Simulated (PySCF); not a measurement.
# Electron attachment to 4-(trifluoromethyl)benzaldehyde

Parent: 4-(trifluoromethyl)benzaldehyde, `O=Cc1ccc(C(F)(F)F)cc1` (C8H5F3O). Coordinates in Å; atoms count from 1 in this order:
```
O     3.6826    1.2308    0.0444
C     3.0543    0.2231   -0.1616
C     1.5772    0.1278   -0.0847
C     0.9473   -1.0911   -0.3561
C    -0.4379   -1.1937   -0.2929
C    -1.1931   -0.0685    0.0447
C    -2.6901   -0.2060    0.1532
F    -3.3067    0.9785    0.1711
F    -3.0361   -0.8508    1.2781
F    -3.1970   -0.9083   -0.8680
C    -0.5715    1.1526    0.3212
C     0.8128    1.2500    0.2537
H     3.5720   -0.7312   -0.4325
H     1.5502   -1.9641   -0.6214
H    -0.9340   -2.1419   -0.5089
H    -1.1762    2.0227    0.5817
H     1.3250    2.1925    0.4602
```

Level of theory: ωB97X-D3(BJ)/ma-def2-SVP single points in PySCF, grid level 2; every species was optimised with PBE0-D3(BJ)/ma-def2-SVP. ωB97X-D3(BJ) is ωB97X-V with D3(BJ) in place of VV10. Zero-point and thermal terms (298.15 K, 1 bar) come from unscaled GFN2-xTB harmonic frequencies, with soft modes damped to free rotors in the entropy. These were taken at the GFN2-xTB minima.

Frontier levels of the parent: HOMO -10.55 eV, LUMO -0.54 eV.

Reduction to the radical anion:
```
Vertical electron affinity (electronic)              : 0.74 eV
Adiabatic electron affinity (with zero-point energy) : 1.15 eV
Adiabatic, electronic part                           : 1.07 eV
Vertical gap at the product's structure              : 1.37 eV
Inner reorganisation energy (four-point)             : 626 meV
Relaxation of product / of parent                    : 327 / 299 meV
⟨S²⟩ of the product                                  : 0.778
Largest spin populations                             : C6 0.28, O1 0.24, C12 0.15, C2 0.15
Largest changes of atomic charge                     : O1 -0.20, C6 -0.14, C2 -0.13
Distances that move most (Å)                         : C2–C3 1.482 → 1.427; O1–C2 1.205 → 1.248; C6–C7 1.507 → 1.468; C3–C12 1.399 → 1.434
Potential in water                                   : 2.99 V absolute (solvation -29 → -206 kJ/mol)
```

Solvents are IEF-PCM continua (electrostatics only, gas-phase structures); absolute potentials refer to an electron at rest in vacuum.

Measured values (NIST Chemistry WebBook, evaluated or the median of agreeing entries): adiabatic electron affinity 0.96 eV (computed 1.15, difference 0.19).

Note: ma-def2-SVP is a small basis, whose errors can reach tens of kJ/mol.

Timing: a run of the PySCF calculation behind this (17 atoms in its input) needed 20 min (wall time) on one thread of Arm Neoverse V1, with a peak memory of 1.4 GiB. The host was shared with other jobs.
